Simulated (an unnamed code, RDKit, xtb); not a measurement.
Species: sum formula GeOCl$_{2}$, net charge 0, singlet state. SMILES: [O]=[Ge]([Cl])[Cl]

Atoms: Ge1, O2, Cl3, Cl4. Bonds: Ge1-O2, Ge1-Cl3, Ge1-Cl4.

Optimised bond lengths (Å) and angles (degrees) at several levels: GFN-FF with xtb; GFN1-xTB with xtb; GFN2-xTB with xtb; B3LYP-D3(BJ)/def2-TZVP with the unnamed code.

```
coordinate   GFN-FF  GFN1-xTB  GFN2-xTB  B3LYP-D3(BJ)/def2-TZVP
-----------  ------  --------  --------  ----------------------
Ge1-O2        1.654     1.598     1.582                   1.633
Ge1-Cl3       2.135     2.083     2.087                   2.129
O2-Ge1-Cl3    120.1     123.8     123.9                   126.5
Cl3-Ge1-Cl4   119.7     112.4     112.2                   106.9
```
